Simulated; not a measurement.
Basis-set series for CH$_{3}$BClFO, SMILES `OB(Cl)CF`. Total charge 0; spin multiplicity 1. All single points use the PBE0-D4/def2-TZVP geometry. It is one conformer, not always the lowest.

```json
{"functional": "PBE0-D4", "basis": "def2-SVP", "functions": "89", "energy (Eh)": "-699.38858", "HOMO (eV)": "-8.65", "LUMO (eV)": "0.06"}
{"functional": "PBE0-D4", "basis": "def2-TZVPP", "functions": "208", "energy (Eh)": "-699.83140", "HOMO (eV)": "-8.86", "LUMO (eV)": "-0.22"}
{"functional": "ωB97M-V", "basis": "def2-SVP", "functions": "89", "energy (Eh)": "-699.69092", "HOMO (eV)": "-10.94", "LUMO (eV)": "2.23"}
{"functional": "ωB97M-V", "basis": "def2-TZVPP", "functions": "208", "energy (Eh)": "-700.13916", "HOMO (eV)": "-11.17", "LUMO (eV)": "1.55"}
```

(1) Give the rows for def2-QZVPP. (Estimate.)

Results:

(1) The program gave:
| functional | basis | functions | energy (Eh) | HOMO (eV) | LUMO (eV) |
| --- | --- | --- | --- | --- | --- |
| PBE0-D4 | def2-QZVPP | 388 | -699.85806 | -8.89 | -0.30 |
| ωB97M-V | def2-QZVPP | 388 | -700.16455 | -11.22 | 1.02 |

Positive LUMOs are unbound and depend on the basis.

Wall times of runs on this molecule (8 atoms): PBE0-D4/def2-SVP single point, 1.1 s; PBE0-D4/def2-QZVPP single point, 8 s; wB97M-V/def2-TZVPP single point, 12 s; PBE0-D4/def2-TZVP vibrational analysis, 2 min. They ran on 2 threads of Arm Neoverse V2. The hosts were shared, so the times are rough. The program was a development build.
